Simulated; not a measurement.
The numbers below are computed, except where a source is named.
All-electron atom: S4+ in [Ne] 3s2 (the NIST ground configuration).

Code: a radial shooting solver on a logarithmic mesh with Libxc functionals. Model: scalar-relativistic Kohn-Sham, BP86, spin-polarised, spherical densities, finite nucleus; Fermi nuclear charge, rms radius 3.2611 fm.

Energy parts (eV):
part                      energy
total                 -10749.131
kinetic                10793.759
electron-nucleus      -24913.579
Hartree                 4027.070
exchange-correlation    -656.380

Orbitals (lengths in bohr, moments of r in powers of bohr; r(90%) holds 90 % of the orbital's charge):
\begin{tabular}{lrrrrrr}
orbital & occ. & eigenvalue (eV) & r(90%) & <r> & <r^2> & <1/r> \\ \hline
1s & 2 & -2469.380 & 0.173 & 0.09684 & 0.01262 & 15.67 \\
2s & 2 & -271.3254 & 0.747 & 0.4769 & 0.2704 & 3.077 \\
2p & 6 & -216.3715 & 0.731 & 0.4394 & 0.2409 & 2.974 \\
3s & 2 & -66.0942 & 2.15 & 1.464 & 2.442 & 0.9471 \\
3p & 0 & -53.5948 & 2.35 & 1.571 & 2.842 & 0.8631 \\
\end{tabular}

The highest occupied level is 3s at -66.094 eV. The electron density at the nucleus is 2969 e/bohr^3 (large components only). For comparison, the ionisation energy in NIST's Atomic Spectra Database is 72.595 eV (measured). In exact Kohn-Sham theory the highest level is minus the ionisation energy, but local and semilocal functionals leave it too shallow, through self-interaction and a potential that decays too fast; potentials with the right tail come closer.

Timing: the run behind this took 0.16 s on one thread (processor not recorded).
